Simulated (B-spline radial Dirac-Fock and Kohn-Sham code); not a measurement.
**Magnetic form factor of the 4d shell of Md⁵⁶⁺**

System: mendelevium as Md⁵⁶⁺ in the configuration [Kr] 4d9.

Method: relativistic Hartree-Fock (Dirac-Fock) wave functions, averaged over the configuration. Computed with an atomic code on a B-spline grid. ⟨j_K⟩ is the integral of the 4d radial density with the spherical Bessel function j_K(4πsr), s = sin θ/λ.

```
s (Å⁻¹)    ⟨j0⟩    ⟨j2⟩    ⟨j4⟩
      0  1.0000  0.0000  0.0000
   0.08  0.9959  0.0017  0.0000
    0.1  0.9936  0.0026  0.0000
   0.12  0.9907  0.0037  0.0000
   0.15  0.9855  0.0058  0.0000
   0.19  0.9769  0.0092  0.0000
   0.23  0.9663  0.0134  0.0001
   0.28  0.9504  0.0196  0.0001
   0.34  0.9277  0.0285  0.0003
   0.41  0.8964  0.0406  0.0006
    0.5  0.8494  0.0584  0.0013
   0.61  0.7833  0.0828  0.0028
   0.75  0.6890  0.1158  0.0061
   0.91  0.5739  0.1532  0.0121
   1.12  0.4229  0.1954  0.0242
   1.36  0.2680  0.2267  0.0433
```

Radial moments of the shell: ⟨r²⟩ = 0.08772, ⟨r⁴⟩ = 0.01126, ⟨r⁶⟩ = 0.001897 in powers of bohr.
